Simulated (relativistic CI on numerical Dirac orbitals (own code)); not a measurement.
Calculated at this level of theory: Dirac-Coulomb-Breit CI, separate exchange-only KLI orbitals for each configuration, model QED (radiative potential, 1s self-energy scaled to tabulated hydrogen-like ionisation energies), unscaled Slater integrals (own radial code, finite nucleus).

The strongest absorption lines from the ground level of an ion, among the configurations computed and to levels below about 22300 eV (vacuum wavelength in Å, gf): 0.6099 (0.23), 0.7738 (0.19), 0.7740 (0.24), 0.7842 (1.1), 0.8141 (0.11), 0.8174 (0.39), 3.9034 (0.45), 3.9048 (0.24).

(1) Which ion is it?
A. At LXXIX
B. Pt LXXIV
C. At LXXXI
D. Lu LXVII

Results:

(1) C. At LXXXI has 5 electrons and the ground level 2s²2p ²P°1/2; the strongest line goes to 2s²3d ²D3/2. The pattern of lines fixes the number of electrons, and along that sequence the line energies rise steadily with the charge (about as its square where n changes within one kind of shell, about linearly where n is kept but much faster in heavy ions where fine structure, which grows about as Z⁴, sets the gap, and irregularly where shells cross), which fixes Z. Configurations outside the model, such as inner-shell arrays, can give stronger lines. At this charge energies of transitions that change n are usually good to better than 1 %, and those within a shell (Δn = 0) to a few per cent.

LS names give the leading component of a level, which can be under half, so a name can repeat, a term be missing and a line seem to break the LS rules.

Time and hardware: the run behind this needed 0.83 s on one thread (processor not recorded).
